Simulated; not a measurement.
The numbers below are computed, except where a source is named.
The plutonium ion Pu19+, 75 electrons, occupied as [Xe] 4f14 5d7.

Level of theory: non-relativistic Kohn-Sham, LB94 model potential, spin-polarised, spherical densities, point nucleus; open shells are filled with parallel spins first (spin-orbit coupling, left out, can overturn this in heavy ions); relativity is left out, which matters for an element this heavy (a radial shooting solver on a logarithmic mesh with Libxc functionals).

Energy parts (eV):
kinetic: 732898.44
electron-nucleus: -1707614.68
Hartree: 254688.32
(The LB94 potential has no energy functional, so no total or exchange-correlation energy is given.)

Orbitals (lengths in bohr, moments of r in powers of bohr; <r^-3> diverges for s and p1/2; r(max) is where P^2 peaks):
orbital,occ.,eigenvalue (eV),r(max),<r^-3>
1s down,1,-105693.5,0.01068,-
1s up,1,-105693.4,0.01068,-
2s up,1,-18764.34,0.05772,-
2s down,1,-18763.91,0.05772,-
2p up,3,-18189.50,0.04464,30220
2p down,3,-18189.27,0.04464,30220
3s up,1,-5070.761,0.1558,-
3s down,1,-5070.611,0.1558,-
3p up,3,-4786.338,0.1458,6878
3p down,3,-4786.090,0.1459,6877
3d up,5,-4253.198,0.1135,1256
3d down,5,-4252.666,0.1135,1256
4s up,1,-1590.091,0.3389,-
4s down,1,-1589.754,0.3390,-
4p up,3,-1457.201,0.3352,1792
4p down,3,-1456.846,0.3354,1789
4d up,5,-1208.919,0.3222,302.7
4d down,5,-1208.544,0.3223,302.3
4f up,7,-864.6962,0.2709,79.67
4f down,7,-864.4046,0.2708,79.61
5s up,1,-635.0558,0.6816,-
5s down,1,-633.7243,0.6803,-
5p up,3,-580.8905,0.6983,486.1
5p down,3,-579.4206,0.6968,491.0
5d up,5,-484.0393,0.7359,74.01
5d down,2,-482.3541,0.7340,74.87
6s up,0,-344.1120,1.250,-
6s down,0,-342.7225,1.250,-
6p up,0,-320.1230,1.298,187.4
6p down,0,-318.8286,1.299,186.3

The highest occupied level is 5d down at -482.35 eV. The density falls to 0.001 e/bohr^3 at r = 1.81 bohr. For comparison, the ionisation energy in NIST's Atomic Spectra Database is 474 eV (theoretical). In exact Kohn-Sham theory the highest level is minus the ionisation energy; the functional's error, spin-orbit coupling or QED terms that a run lacks, the filling of open shells and the uncertainty of a tabulated value can all part the two. Spin moment in Bohr magnetons: 3.

The calculation behind this needed 0.46 s of wall time on one thread (processor not recorded).
